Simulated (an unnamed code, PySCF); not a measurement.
Gas-phase reaction (SMILES): CO[Si](C)(OC)OC [trimethoxy(methyl)silane] + O (H2O) -> CO[Si](O)(OC)OC + C (CH4); water cleaves one Si-C bond, a model of a ligand-exchange step.

Geometries: B3LYP-D3(BJ)/def2-TZVP minima from the unnamed code, one conformer each, not searched for the lowest. Correlated levels leave the core frozen unless marked. Spin-orbit coupling is left out. Non-relativistic. CBS marks a two-point X^-3 extrapolation of the correlation energy; Hartree-Fock from the larger set. [CCSD(T)-MP2]/basis is that difference in the basis named. Thermal terms are rigid-rotor harmonic-oscillator values from B3LYP-D3(BJ) frequencies (unnamed code or PySCF) at 298.15 K and 1 atm. 1 Eh = 627.5095 kcal/mol.

```csv
species,"E, RI-MP2/CBS(cc-pV(T+d)Z,cc-pV(Q+d)Z)+[CCSD(T)-MP2]/cc-pV(T+d)Z (unnamed code) (Eh)","E, wB97X-V/def2-TZVPD (unnamed code) (Eh)",H - E (Eh)
CO[Si](C)(OC)OC,-674.15692,-674.95045,0.17864
O (H2O),-76.37659,-76.43464,0.02495
CO[Si](O)(OC)OC,-710.11904,-710.91602,0.15598
C (CH4),-40.46125,-40.51531,0.04840
```

Problem. Work out ΔE and ΔH at 298.15 K at the first level, then ΔH at the second.

Solution. 
1. ΔE = [(-710.11904) + (-40.46125)] - [(-674.15692) + (-76.37659)] = -0.04678 Eh = -29.4 kcal/mol at RI-MP2/CBS(cc-pV(T+d)Z,cc-pV(Q+d)Z)+[CCSD(T)-MP2]/cc-pV(T+d)Z.
2. The terms H - E add up to 0.00079 Eh, so ΔH = (-0.04678 + (0.00079))×627.5095 = -28.9 kcal/mol.
3. At wB97X-V/def2-TZVPD the same steps give ΔE = -29.0 and ΔH = -28.5 kcal/mol, a shift of +0.4 from the first level.
4. These values are not checked against measurement here, since the tables used lack a sound gas-phase enthalpy of formation for at least one species.
